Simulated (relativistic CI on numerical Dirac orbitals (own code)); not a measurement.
## Level scheme of Sg49+

Calculated at this level of theory: Dirac-Coulomb-Breit CI, KLI orbitals optimised for each configuration, model QED, unscaled Slater integrals (own radial code, finite nucleus).

Configuration list (outside the closed core [Ar] 3d10): 4s²4p⁶4d¹⁰4f¹¹, 4s²4p⁶4d⁹4f¹², 4s²4p⁶4d¹⁰4f¹⁰5s, 4s²4p⁶4d⁸4f¹³, 4s²4p⁶4d¹⁰4f⁹5s², 4s²4p⁵4d¹⁰4f¹², 4s²4p⁶4d¹⁰4f¹⁰5p, 4s²4p⁶4d¹⁰4f⁹5s5p, 4s²4p⁶4d⁹4f¹¹5s, 4s²4p⁶4d¹⁰4f¹⁰5d, 4s²4p⁴4d¹⁰4f¹³, 4s²4p⁶4d⁹4f¹⁰5s², 4s²4p⁶4d¹⁰4f⁹5p², 4s4p⁶4d¹⁰4f¹², 4s²4p⁵4d⁹4f¹³, 4s²4p⁶4d¹⁰4f¹⁰6s, 4p⁶4d¹⁰4f¹³, 4s4p⁶4d⁹4f¹³, 4s4p⁵4d¹⁰4f¹³, 4s4p⁶4d¹⁰4f¹¹5s, 4p⁶4d¹⁰4f¹²5s, 4p⁶4d¹⁰4f¹²5p. Levels of other configurations are missing.

The lowest level is 4s²4p⁶4d¹⁰4f¹¹ ⁴I°15/2, with 76 % of that term; Hund's rules for 4s²4p⁶4d¹⁰4f¹¹ give ⁴I° with J = 15/2, in agreement.

```csv
No.,Configuration,Term,J,E (10³ cm⁻¹),%,Next component (%),Landé g,Lifetime (s)
1,4s²4p⁶4d¹⁰4f¹¹,⁴I°,15/2,0.0,76,22 ²K°,1.158,
2,4s²4p⁶4d¹⁰4f¹¹,²G°,9/2,43.7,46,34 ⁴F°,1.140,
3,4s²4p⁶4d¹⁰4f¹¹,²H°,11/2,62.6,51,37 ⁴G°,1.134,7.22e-01
4,4s²4p⁶4d¹⁰4f¹¹,²P°,3/2,72.0,39,37 ²D°,1.171,
5,4s²4p⁶4d¹⁰4f¹¹,²D°,5/2,128.4,59,16 ⁴D°,1.150,1.60e-02
6,4s²4p⁶4d¹⁰4f¹¹,²F°,7/2,159.3,49,19 ⁴D°,1.146,3.73e-02
7,4s²4p⁶4d¹⁰4f¹¹,⁴I°,13/2,214.8,92,7 ²K°,1.087,3.16e-06
8,4s²4p⁶4d¹⁰4f¹¹,²H°,9/2,256.5,39,36 ⁴F°,1.035,4.81e-06
9,4s²4p⁶4d¹⁰4f¹¹,⁴G°,11/2,268.1,40,34 ²H°,1.122,9.94e-06
10,4s²4p⁶4d¹⁰4f¹¹,⁴F°,7/2,272.1,62,33 ²G°,1.103,4.19e-06
11,4s²4p⁶4d¹⁰4f¹¹,⁴S°,3/2,279.3,49,25 ²D°,1.317,5.11e-06
12,4s²4p⁶4d¹⁰4f¹¹,²K°,15/2,279.7,56,23 ²L°,1.059,6.93e-06
13,4s²4p⁶4d¹⁰4f¹¹,⁴G°,9/2,300.1,69,15 ⁴F°,1.156,4.25e-06
14,4s²4p⁶4d¹⁰4f¹¹,²D°,5/2,306.8,52,30 ⁴F°,1.153,9.92e-06
15,4s²4p⁶4d¹⁰4f¹¹,²P°,1/2,319.8,78,22 ⁴D°,0.509,7.51e-06
16,4s²4p⁶4d¹⁰4f¹¹,²I°,13/2,327.0,68,31 ²K°,1.024,3.97e-05
17,4s²4p⁶4d¹⁰4f¹¹,²I°,11/2,334.9,47,41 ²H°,1.025,1.12e-05
18,4s²4p⁶4d¹⁰4f¹¹,²L°,17/2,343.2,100,,1.050,1.14e-04
19,4s²4p⁶4d¹⁰4f¹¹,⁴D°,3/2,343.9,42,38 ²D°,0.984,4.53e-06
20,4s²4p⁶4d¹⁰4f¹¹,⁴D°,7/2,349.3,66,13 ⁴G°,1.288,7.49e-06
21,4s²4p⁶4d¹⁰4f¹¹,²F°,5/2,349.6,35,34 ⁴G°,0.890,4.91e-06
22,4s²4p⁶4d¹⁰4f¹¹,²H°,9/2,391.7,61,33 ²G°,0.975,2.43e-05
23,4s²4p⁶4d¹⁰4f¹¹,²G°,7/2,438.5,79,14 ²F°,0.943,1.47e-05
24,4s²4p⁶4d¹⁰4f¹¹,⁴I°,11/2,453.4,68,25 ²H°,1.004,1.86e-06
25,4s²4p⁶4d¹⁰4f¹¹,⁴I°,9/2,481.5,42,32 ²G°,0.971,2.65e-06
26,4s²4p⁶4d¹⁰4f¹¹,⁴F°,5/2,515.5,50,35 ²D°,1.033,2.42e-06
27,4s²4p⁶4d¹⁰4f¹¹,⁴F°,3/2,518.9,32,31 ²P°,1.135,2.46e-06
28,4s²4p⁶4d¹⁰4f¹¹,²G°,7/2,522.2,51,36 ⁴G°,0.957,3.54e-06
29,4s²4p⁶4d¹⁰4f¹¹,²K°,13/2,525.0,62,31 ²I°,0.982,4.04e-06
30,4s²4p⁶4d¹⁰4f¹¹,²F°,5/2,529.3,85,11 ⁴G°,0.833,8.39e-06
31,4s²4p⁶4d¹⁰4f¹¹,²L°,15/2,557.0,76,22 ²K°,0.965,4.00e-06
32,4s²4p⁶4d¹⁰4f¹¹,²D°,3/2,566.1,40,32 ⁴D°,0.999,3.23e-06
33,4s²4p⁶4d¹⁰4f¹¹,²F°,7/2,566.4,47,31 ⁴G°,1.106,1.83e-06
34,4s²4p⁶4d¹⁰4f¹¹,⁴D°,5/2,571.5,38,32 ²D°,1.092,2.50e-06
35,4s²4p⁶4d¹⁰4f¹¹,⁴D°,1/2,572.4,78,22 ²P°,0.135,2.96e-06
36,4s²4p⁶4d¹⁰4f¹¹,²H°,11/2,578.1,48,46 ²I°,1.016,3.93e-06
37,4s²4p⁶4d¹⁰4f¹¹,²G°,9/2,628.3,66,26 ²H°,1.043,3.69e-06
38,4s²4p⁶4d¹⁰4f¹¹,²H°,9/2,710.5,46,31 ⁴I°,0.893,1.67e-06
39,4s²4p⁶4d¹⁰4f¹¹,²F°,7/2,750.6,81,14 ²G°,1.114,2.75e-06
40,4s²4p⁶4d¹⁰4f¹¹,²D°,3/2,780.8,55,16 ⁴F°,0.877,1.58e-06
41,4s²4p⁶4d¹⁰4f¹¹,²F°,5/2,836.4,59,19 ⁴G°,0.873,1.30e-06
42,4s²4p⁶4d¹⁰4f¹⁰5s,⁶I,17/2,3250.4,53,37 ⁴K,1.218,1.50e-06
43,4s²4p⁶4d¹⁰4f¹⁰5s,⁴I,15/2,3274.9,39,26 ²K,1.114,6.81e-07
44,4s²4p⁶4d¹⁰4f¹⁰5s,⁴G,11/2,3318.9,48,19 ⁶F,1.245,3.59e-07
45,4s²4p⁶4d¹⁰4f¹⁰5s,²D,5/2,3333.1,27,25 ⁴P,1.352,2.04e-07
46,4s²4p⁶4d¹⁰4f¹⁰5s,²G,9/2,3334.4,32,18 ²H,1.080,1.75e-07
47,4s²4p⁶4d¹⁰4f¹⁰5s,²D,3/2,3340.4,36,17 ²P,0.987,2.97e-07
48,4s²4p⁶4d¹⁰4f¹⁰5s,⁴H,13/2,3360.6,47,27 ⁶G,1.230,3.24e-07
49,4s²4p⁶4d¹⁰4f¹⁰5s,²H,11/2,3378.8,32,19 ⁴G,1.091,1.51e-07
50,4s²4p⁶4d¹⁰4f¹⁰5s,⁴F,9/2,3379.4,53,16 ⁶F,1.281,1.46e-07
51,4s²4p⁶4d¹⁰4f¹⁰5s,⁴F,9/2,3388.4,37,26 ²G,1.232,1.87e-07
52,4s²4p⁶4d¹⁰4f¹⁰5s,²F,7/2,3393.1,31,23 ⁴F,1.068,1.54e-07
53,4s²4p⁶4d¹⁰4f¹⁰5s,²F,7/2,3398.7,28,26 ²G,1.030,1.10e-07
54,4s²4p⁶4d¹⁰4f¹⁰5s,²D,5/2,3440.8,30,23 ⁴P,1.352,7.48e-08
55,4s²4p⁶4d¹⁰4f¹⁰5s,²D,3/2,3447.7,35,18 ⁴F,0.958,4.47e-08
56,4s²4p⁶4d¹⁰4f¹⁰5s,⁶I,15/2,3470.3,65,11 ⁴K,1.185,6.55e-07
57,4s²4p⁶4d¹⁰4f¹⁰5s,⁴I,13/2,3485.6,40,31 ⁶I,1.074,9.84e-07
58,4s²4p⁶4d¹⁰4f¹⁰5s,⁶I,17/2,3503.4,37,25 ²L,1.146,2.61e-07
59,4s²4p⁶4d¹⁰4f¹⁰5s,⁴I,15/2,3519.1,37,27 ²L,1.041,3.65e-07
60,4s²4p⁶4d¹⁰4f¹⁰5s,⁶F,11/2,3530.1,43,19 ⁴H,1.236,2.15e-07
61,4s²4p⁶4d¹⁰4f¹⁰5s,⁶G,13/2,3536.3,39,30 ⁴H,1.245,3.24e-07
62,4s²4p⁶4d¹⁰4f¹⁰5s,⁴P,1/2,3537.4,41,24 ²S,2.158,3.00e-08
63,4s²4p⁶4d¹⁰4f¹⁰5s,⁶F,9/2,3538.2,28,26 ⁴G,1.161,5.14e-07
64,4s²4p⁶4d¹⁰4f¹⁰5s,⁶F,7/2,3539.1,29,17 ⁴G,1.102,2.88e-07
65,4s²4p⁶4d¹⁰4f¹⁰5s,⁴L,19/2,3542.0,79,18 ⁴M,1.130,3.07e-06
66,4s²4p⁶4d¹⁰4f¹⁰5s,⁴F,9/2,3544.2,29,24 ⁴H,1.052,2.67e-07
67,4s²4p⁶4d¹⁰4f¹⁰5s,⁶S,5/2,3547.5,31,26 ⁴F,1.446,2.72e-07
68,4s²4p⁶4d¹⁰4f¹⁰5s,⁴D,1/2,3548.1,53,28 ⁶F,0.071,2.68e-07
69,4s²4p⁶4d¹⁰4f¹⁰5s,⁴F,7/2,3552.2,35,22 ⁴D,1.173,1.45e-07
70,4s²4p⁶4d¹⁰4f¹⁰5s,⁶G,11/2,3556.3,29,22 ²H,1.153,1.20e-07
```

Energies count from the lowest computed level; ° marks odd parity; lifetimes are radiative, by E1, M1, E2, M2 decay to levels of this space only; some are left blank where a channel outside the calculation adds to the decay or the decay crosses a small, uncertain gap.

The mean weight of the leading LS term, summed over parents, in these 70 levels is 50 %, and that of the leading jj configuration (from the same eigenvectors) 96 %, so jj coupling describes them better and the LS labels are nominal.

At this charge energies of transitions that change n are usually good to better than 1 %, and those within a shell (Δn = 0) to a few per cent.

LS names give the leading component of a level, which can be under half, so a name can repeat, a term be missing and a line seem to break the LS rules.

Cost: the calculation behind this took 17 s (wall time) on one thread (processor not recorded).
